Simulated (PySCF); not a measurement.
Choosing a molecule for a target property.

All species are isolated and taken at one optimised geometry, non-relativistic unless stated; the electronic structure was computed with PySCF and density fitting.

Dipoles, sizes and rotational constants follow the conformer. The torsions of the flexible species, by atom-mapped SMILES:
- `[O:1]=[C:2][CH2:3][SiH3:4]`: O1–C2–C3–Si4 73°
- `[CH2:1]=[C:2]([CH2:3][CH3:4])[S+:5][C:6]([F:7])([F:8])[F:9]`: C1–C2–C3–C4 -74°, C1–C2–S5–C6 176°, C2–S5–C6–F7 66°
- `[CH3:1][O:2][C:3]1[CH2:4][O:5][S:6](=[O:7])(=[O:8])[O:9]1`: C1–O2–C3–C4 -145°
- `[CH2:1]=[CH:2][Si:3]1([NH:4])[NH:5][SiH2:6][NH:7]1`: C1–C2–Si3–N4 -127°, H–N4–Si3–C2 1°
- `[N:1]#[C:2][CH:3][O:4][CH2:5][C:6]#[N:7]`: C2–C3–O4–C5 -4°, C3–O4–C5–C6 -73°

Task: Wanted: isotropic g value below 2.0032 (unrestricted B3LYP/pcH-1, mean-field spin–orbit) and smallest rotational constant above 1.4 GHz (GFN2-xTB), at GFN2-xTB geometries. Which candidate meets both?
A. `CO[C]1COS(=O)(=O)O1` [radical]
B. `O=[C]C[SiH3]` [radical]
C. `N#C[CH]OCC#N` [radical]
D. `C=C(CC)[S+]C(F)(F)F` [radical]
E. `C=C[Si]1([NH])N[SiH2]N1` [radical]

Result: B. Computed values:
| species | isotropic g value | smallest rotational constant |
| --- | --- | --- |
| O=[C]C[SiH3] [radical] | 2.00064 | 2.884 GHz |
| CO[C]1COS(=O)(=O)O1 [radical] | 2.00304 | 1.098 GHz |
| N#C[CH]OCC#N [radical] | 2.00338 | 1.675 GHz |
| C=C[Si]1([NH])N[SiH2]N1 [radical] | 2.00549 | 1.204 GHz |
| C=C(CC)[S+]C(F)(F)F [radical] | 2.00762 | 0.825 GHz |

Timing: 5 timed runs behind this (inputs of 9 to 16 atoms) took 15 s to 2.4 min of wall time each (median 87 s), on one thread of AMD EPYC 7B13 or Arm Neoverse V1. The hosts were shared with other jobs.
